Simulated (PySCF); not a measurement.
Positional isomers: cyclohexane cyano+boryl. All species are isolated molecules in the gas phase. One relaxed conformer stands for each flexible species; it need not be the lowest. Strings in code marks are SMILES. All members: neutral, multiplicity 1. Level: TPSSh-D3(BJ)/def2-TZVP // PBE0-D3(BJ)/def2-SVP (PySCF), beside PBE-D3(BJ)/def2-TZVP // PBE0-D3(BJ)/def2-SVP (PySCF) at the same geometries.  Orbital energies are measured against the vacuum level.

```json
[
 {"species": "`BC1(C#N)CCCCC1` (H–B–C–C torsion 88°)", "LUMO, PBE (eV)": "-3.00", "LUMO, TPSSh-D3(BJ) (eV)": "withheld"},
 {"species": "`B[C@@H]1CCCC[C@H]1C#N` (H–B–C–C torsion 102°)", "LUMO, PBE (eV)": "-2.67", "LUMO, TPSSh-D3(BJ) (eV)": "-2.00"},
 {"species": "`B[C@@H]1CCC[C@@H](C#N)C1` (H–B–C–C torsion 28°)", "LUMO, PBE (eV)": "-2.65", "LUMO, TPSSh-D3(BJ) (eV)": "-2.00"},
 {"species": "`B[C@@H]1CCCC[C@@H]1C#N` (H–B–C–C torsion 30°)", "LUMO, PBE (eV)": "-2.65", "LUMO, TPSSh-D3(BJ) (eV)": "-1.99"},
 {"species": "`B[C@H]1CC[C@H](C#N)CC1` (H–B–C–C torsion 161°)", "LUMO, PBE (eV)": "-2.59", "LUMO, TPSSh-D3(BJ) (eV)": "-1.94"},
 {"species": "`B[C@H]1CC[C@@H](C#N)CC1` (H–B–C–C torsion 24°)", "LUMO, PBE (eV)": "-2.57", "LUMO, TPSSh-D3(BJ) (eV)": "-1.93"},
 {"species": "`B[C@@H]1CCC[C@H](C#N)C1` (H–B–C–C torsion 14°)", "LUMO, PBE (eV)": "-1.90", "LUMO, TPSSh-D3(BJ) (eV)": "-1.24"}
]
```

**Question.** Fit y = a + b·x, y being the LUMO at the first level, to the 6 complete rows by least squares, with x = the PBE value in eV. Give a, b and the rms residual, and predict the withheld value.

**Answer.** Means of the 6 rows: x̄ = -2.505, ȳ = -1.85 eV. Σ(x − x̄)² = 0.44675 and Σ(x − x̄)(y − ȳ) = 0.4487, so b = 1.004 and a = ȳ − b·x̄ = 0.665 eV. The rms residual is 0.010 eV. At x = -3 the line gives -2.35 eV, outside the range of the fitted rows. The run for `BC1(C#N)CCCCC1` (H–B–C–C torsion 88°) gave -2.37 eV, so the line is off by 0.02 eV, about twice the rms residual.

Codes: PySCF.
